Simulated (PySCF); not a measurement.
Job file and geometry (Å, from GFN2-xTB) of an NMR shielding run on `InChI=1S/C2H5Ge.C2H3N.Al.2H/c2*1-2-3;;;/h1H2,3H3;1H3;;;`, PySCF, GIAO PBE0/pcSseg-1 NMR shielding, non-relativistic, gas phase; density fitting, a coarse starting grid and PySCF grid level 2 are the driver's defaults:

```
$ OMP_NUM_THREADS=1 python probes_run.py task.json out

{"job": {"kind": "nmr", "xc": "PBE0", "basis": "pcSseg-1"}, "charge": 0, "multiplicity": 1}
C     -1.747177     1.460121     0.925644
C     -0.887720     1.410022    -0.098025
Ge     0.110313     3.033157    -0.531851
Al    -1.015502    -0.400636    -0.950840
N     -0.037636    -1.505003     0.399552
C      0.817752    -2.244222     0.596043
C      1.871495    -3.161499     0.865402
H     -1.931592     2.338880     1.537334
H     -2.327787     0.578548     1.194298
H     -0.270288     4.185131     0.363520
H      1.596759     2.858043    -0.376258
H     -0.080828     3.500954    -1.944393
H     -0.129432    -0.751011    -2.198088
H     -2.400687    -1.100471    -0.812426
H      2.666688    -3.019041     0.133128
H      2.265935    -2.989716     1.867078
H      1.492708    -4.181228     0.793086
```

Q: What does the program print?

A: 
```
coarse grid: 64328 points
cycle   1  E = -2531.5716112565  dE = -1.416e-01  |g| = 9.683e-01  |ddm| = 3.766e+00
cycle   2  E = -2531.3864479552  dE =  1.852e-01  |g| = 1.302e+00  |ddm| = 1.324e+00
cycle   3  E = -2531.6446698680  dE = -2.582e-01  |g| = 4.160e-01  |ddm| = 1.009e+00
cycle   4  E = -2531.6794204761  dE = -3.475e-02  |g| = 8.971e-02  |ddm| = 2.537e-01
cycle   5  E = -2531.6807574183  dE = -1.337e-03  |g| = 2.113e-02  |ddm| = 7.013e-02
cycle   6  E = -2531.6808649108  dE = -1.075e-04  |g| = 8.079e-03  |ddm| = 2.460e-02
cycle   7  E = -2531.6808795561  dE = -1.465e-05  |g| = 2.254e-03  |ddm| = 8.109e-03
cycle   8  E = -2531.6808808981  dE = -1.342e-06  |g| = 4.657e-04  |ddm| = 2.196e-03
final grid: 134472 points
cycle   9  E = -2531.6808737469  dE =  1.910e-08  |g| = 6.541e-04  |ddm| = 1.463e-03
cycle  10  E = -2531.6808735197  dE =  2.272e-07  |g| = 1.211e-03  |ddm| = 1.177e-03
cycle  11  E = -2531.6808738307  dE = -3.110e-07  |g| = 2.066e-04  |ddm| = 7.664e-04
cycle  12  E = -2531.6808738391  dE = -8.366e-09  |g| = 2.495e-05  |ddm| = 1.317e-04
cycle  13  E = -2531.6808738392  dE = -1.364e-10  |g| = 9.761e-06  |ddm| = 2.743e-05
converged SCF energy = -2531.6808738392

GIAO shielding tensors (ppm)
atom      isotropic    diamagn.    paramagn.     s11        s22        s33       span
  0 C       26.881     254.119    -227.238    -99.791     39.193    141.239    241.031
  1 C       22.253     259.666    -237.413    -96.865    -27.405    191.028    287.893
  2 Ge    1548.071    2754.220   -1206.149   1389.724   1549.261   1705.228    315.504
  3 Al     431.053     797.859    -366.806    382.511    433.928    476.720     94.210
  4 N       21.696     336.481    -314.785   -136.175   -119.257    320.520    456.695
  5 C       55.316     271.956    -216.640    -58.967    -46.275    271.190    330.156
  6 C      186.228     250.026     -63.798    177.547    178.485    202.652     25.105
  7 H       24.406      30.972      -6.566     20.808     23.174     29.234      8.426
  8 H       24.619      32.180      -7.561     21.605     22.846     29.406      7.801
  9 H       28.012      29.156      -1.144     22.160     22.892     38.985     16.825
 10 H       27.749      29.854      -2.105     21.509     23.301     38.436     16.927
 11 H       27.716      28.865      -1.149     21.441     22.816     38.892     17.452
 12 H       27.211      31.541      -4.330     24.519     26.165     30.947      6.428
 13 H       27.741      30.904      -3.163     25.003     26.155     32.065      7.062
 14 H       29.294      28.403       0.890     24.452     27.459     35.970     11.518
 15 H       29.388      27.206       2.182     24.528     27.197     36.439     11.912
 16 H       29.347      24.646       4.701     24.395     27.025     36.621     12.226
```

Relativistic effects, spin–orbit coupling among them, are left out; they matter for Ge and for the light atoms bonded to it.

Size and cost of the density-fitted run: 200 basis functions, 87 s wall time on 1 thread of an Arm Neoverse N1, shared host; peak memory 0.93 GiB.
